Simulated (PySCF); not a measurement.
C$_{3}$H$_{10}$OSi, charge -1, doublet, at a GFN2-xTB geometry (a state made from the parent by changing its charge; the spin is typed, not shown lowest); PBE/6-31G, COSMO(dimethylsulfoxide) (PySCF).

The PySCF input:
```python
from pyscf import gto, scf, dft, solvent

mol = gto.M(
    atom='''
C     0.26329252    1.60152059   -1.28818191
Si   -0.12256806   -0.09362688   -0.29878124
C    -0.73497210   -1.88498429    0.48260144
C     1.69134369   -0.29732664    0.37138587
O    -1.09767900    0.80243122    0.78733043
H     0.97477700    1.44284371   -2.09965585
H     0.68786273    2.35695797   -0.62367313
H    -0.63781533    2.02915562   -1.72543099
H    -0.52547048   -1.95067446    1.55745234
H    -0.23917365   -2.73426098    0.01232306
H    -1.81029327   -2.03579969    0.35811358
H     2.42319373    0.07611556   -0.34424423
H     1.84613554    0.25946419    1.29965592
H     1.94411313   -1.33707559    0.57716363
H    -1.48392938    0.26934240    1.47775701
''',
    basis='6-31g',
    charge=-1,
    spin=1,
    verbose=4,
)

mf = dft.UKS(mol)
mf.xc = 'pbe'
mf = mf.PCM()
mf.with_solvent.method = 'COSMO'
mf.with_solvent.eps = 46.826
mf.kernel()
```

The log (banner, timings and long lists left out):

```
PySCF version 2.14.0

[INPUT] verbose = 4
[INPUT] num. atoms = 15
[INPUT] num. electrons = 51
[INPUT] charge = -1
[INPUT] spin (= nelec alpha-beta = 2S) = 1
[INPUT] symmetry False subgroup None
[INPUT] Mole.unit = angstrom
[INPUT] Symbol           X                Y                Z      unit          X                Y                Z       unit  Magmom
[INPUT]  1 C      0.263292520000   1.601520590000  -1.288181910000 AA    0.497550753447   3.026435297952  -2.434311008519 Bohr   0.0
[INPUT]  2 Si    -0.122568060000  -0.093626880000  -0.298781240000 AA   -0.231620065019  -0.176929161098  -0.564614714758 Bohr   0.0
[INPUT]  3 C     -0.734972100000  -1.884984290000   0.482601440000 AA   -1.388895978196  -3.562104057208   0.911984548921 Bohr   0.0
[INPUT]  4 C      1.691343690000  -0.297326640000   0.371385870000 AA    3.196176356611  -0.561865919137   0.701817580833 Bohr   0.0
[INPUT]  5 O     -1.097679000000   0.802431220000   0.787330430000 AA   -2.074312682686   1.516375239601   1.487838882236 Bohr   0.0
[INPUT]  6 H      0.974777000000   1.442843710000  -2.099655850000 AA    1.842061562525   2.726579452451  -3.967774512341 Bohr   0.0
[INPUT]  7 H      0.687862730000   2.356957970000  -0.623673130000 AA    1.299872170996   4.454005050411  -1.178571406950 Bohr   0.0
[INPUT]  8 H     -0.637815330000   2.029155620000  -1.725430990000 AA   -1.205296291749   3.834548385922  -3.260592017937 Bohr   0.0
[INPUT]  9 H     -0.525470480000  -1.950674460000   1.557452340000 AA   -0.992995293744  -3.686240487584   2.943158374663 Bohr   0.0
[INPUT] 10 H     -0.239173650000  -2.734260980000   0.012323060000 AA   -0.451972694713  -5.167004405285   0.023287208417 Bohr   0.0
[INPUT] 11 H     -1.810293270000  -2.035799690000   0.358113580000 AA   -3.420958485443  -3.847103858574   0.676736587688 Bohr   0.0
[INPUT] 12 H      2.423193730000   0.076115560000  -0.344244230000 AA    4.579172496463   0.143837562218  -0.650527314662 Bohr   0.0
[INPUT] 13 H      1.846135540000   0.259464190000   1.299655920000 AA    3.488690559426   0.490316258232   2.455993744970 Bohr   0.0
[INPUT] 14 H      1.944113130000  -1.337075590000   0.577163630000 AA    3.673841370871  -2.526706672941   1.090681189760 Bohr   0.0
[INPUT] 15 H     -1.483929380000   0.269342400000   1.477757010000 AA   -2.804220116396   0.508983369733   2.792556027556 Bohr   0.0

nuclear repulsion = 244.617133874536
number of shells = 47
number of NR pGTOs = 174
number of NR cGTOs = 69
basis = 6-31g
ecp = {}

******** <class 'pyscf.solvent._attach_solvent.PCMUKS'> ********
method = PCMUKS
initial guess = minao
damping factor = 0
level_shift factor = 0
DIIS = <class 'pyscf.scf.diis.CDIIS'>
diis_start_cycle = 1
diis_space = 8
diis_damp = 0
SCF conv_tol = 1e-09
SCF conv_tol_grad = None
SCF max_cycles = 50
direct_scf = True
direct_scf_tol = 1e-13
number electrons alpha = 26  beta = 25
XC library pyscf.dft.libxc version 7.1.2
    S. Lehtola, C. Steigemann, M. J. T. Oliveira, and M. A. L. Marques,  SoftwareX 7, 1–5 (2018)
XC functionals = pbe
    J. P. Perdew, K. Burke, and M. Ernzerhof,  Phys. Rev. Lett. 77, 3865 (1996)
    J. P. Perdew, K. Burke, and M. Ernzerhof,  Phys. Rev. Lett. 78, 1396 (1997)
    J. P. Perdew, K. Burke, and M. Ernzerhof,  Phys. Rev. Lett. 77, 3865 (1996)
    J. P. Perdew, K. Burke, and M. Ernzerhof,  Phys. Rev. Lett. 78, 1396 (1997)
radial grids:
    Treutler-Ahlrichs [JCP 102, 346 (1995); DOI:10.1063/1.469408] (M4) radial grids

becke partition: Becke, JCP 88, 2547 (1988); DOI:10.1063/1.454033
pruning grids: <function nwchem_prune>
grids dens level: 3
symmetrized grids: False
atomic radii adjust function: <function treutler_atomic_radii_adjust>
small_rho_cutoff = 0
******** <class 'pyscf.solvent.pcm.PCM'> (In testing) ********

WARN: PCM is an experimental feature. It is still in testing.
Features and APIs may be changed in the future.

lebedev_order = 29 (302 grids per sphere)
eps = 46.826
frozen = False
Set gradient conv threshold to 3.16228e-05
tot grids = 173696
PCM E_diel = -0.000425517073820326
Solvent Energy = -0.000425517073820326
init E= -484.499493201661

PCM E_diel = -0.10322838551475
Solvent Energy = -0.10322838551475
cycle= 1 E= -484.308244704849  delta_E= 0.191  |g|= 0.799  |ddm|= 2.66
PCM E_diel = -0.0882681827103581
Solvent Energy = -0.0882681827103581
cycle= 2 E= -483.618962830314  delta_E= 0.689  |g|= 1.45  |ddm|= 3.62
PCM E_diel = -0.0899435643464428
Solvent Energy = -0.0899435643464428
cycle= 3 E= -484.587404239771  delta_E= -0.968  |g|= 0.231  |ddm|= 2.78
PCM E_diel = -0.089197408236313
Solvent Energy = -0.089197408236313
cycle= 4 E= -484.610617053403  delta_E= -0.0232  |g|= 0.0581  |ddm|= 0.354
PCM E_diel = -0.0893171155088841
Solvent Energy = -0.0893171155088841
cycle= 5 E= -484.612329777752  delta_E= -0.00171  |g|= 0.0101  |ddm|= 0.0867
PCM E_diel = -0.0890595458953035
Solvent Energy = -0.0890595458953035
cycle= 6 E= -484.612393324392  delta_E= -6.35e-05  |g|= 0.00439  |ddm|= 0.0255
PCM E_diel = -0.0890967867427497
Solvent Energy = -0.0890967867427497
cycle= 7 E= -484.61240337499  delta_E= -1.01e-05  |g|= 0.00123  |ddm|= 0.00686
PCM E_diel = -0.0891288674502981
Solvent Energy = -0.0891288674502981
cycle= 8 E= -484.612404330986  delta_E= -9.56e-07  |g|= 0.000208  |ddm|= 0.00239
PCM E_diel = -0.089132302870017
Solvent Energy = -0.089132302870017
cycle= 9 E= -484.612404364455  delta_E= -3.35e-08  |g|= 0.000115  |ddm|= 0.00112
PCM E_diel = -0.0891315415753108
Solvent Energy = -0.0891315415753108
cycle= 10 E= -484.612404371206  delta_E= -6.75e-09  |g|= 5.46e-05  |ddm|= 0.000271
PCM E_diel = -0.0891324553859721
Solvent Energy = -0.0891324553859721
cycle= 11 E= -484.612404373099  delta_E= -1.89e-09  |g|= 5.82e-06  |ddm|= 0.000102
PCM E_diel = -0.0891323382084534
Solvent Energy = -0.0891323382084534
cycle= 12 E= -484.612404373128  delta_E= -2.82e-11  |g|= 1.82e-06  |ddm|= 1.46e-05
PCM E_diel = -0.0891323968904252
Solvent Energy = -0.0891323968904252
Extra cycle  E= -484.612404373129  delta_E= -1.71e-12  |g|= 2.22e-06  |ddm|= 6.98e-06
converged SCF energy = -484.612404373129  <S^2> = 0.75112118  2S+1 = 2.0011209
```
